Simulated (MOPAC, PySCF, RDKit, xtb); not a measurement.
Pair of molecules: NH3 (SMILES N) (first 4 atoms) with CHF3 (SMILES FC(F)F); geometry from B3LYP-D3(BJ)/def2-TZVP, rigid monomers moved along the line of their centres of mass till N1···H9 is 2.04 Å.
(charge 0, multiplicity 1):
| atom | x (Å) | y (Å) | z (Å) |
|---|---|---|---|
| N | -0.0733 | -0.1000 | 0.0294 |
| H | 0.7195 | -0.6063 | -0.3493 |
| H | -0.9114 | -0.5810 | -0.2784 |
| H | -0.0779 | 0.8174 | -0.4029 |
| F | 1.2763 | 0.4657 | 3.5651 |
| C | 0.0532 | 0.0883 | 3.1492 |
| F | -0.8365 | 0.9851 | 3.6134 |
| F | -0.2265 | -1.1015 | 3.7126 |
| H | 0.0125 | 0.0246 | 2.0598 |

Monomers are frozen at their geometry in the pair; levels with a basis set take the counterpoise correction. Rows marked so take none. RDKit's UFF carries no charges.

Rows in 6-31G* carry no dispersion term and start afresh at each structure (6-31G* with six Cartesian d functions). The state that PM6 reach isn't checked.

Run with MOPAC for PM6 (differences of heats of formation); PySCF for 6-31G* rows; RDKit for the force fields; xtb for the GFN methods. Each number belongs to the level named beside it.

Q: One of these levels gives -19.5 kJ/mol for the interaction energy. Which one is it?
A. GFN2-xTB
B. PM6
C. B3LYP/6-31G* (no counterpoise)
D. UFF

A: C, B3LYP/6-31G* (no counterpoise). The others give 54.6 (UFF), -16.9 (PM6), -23.9 (GFN2-xTB)
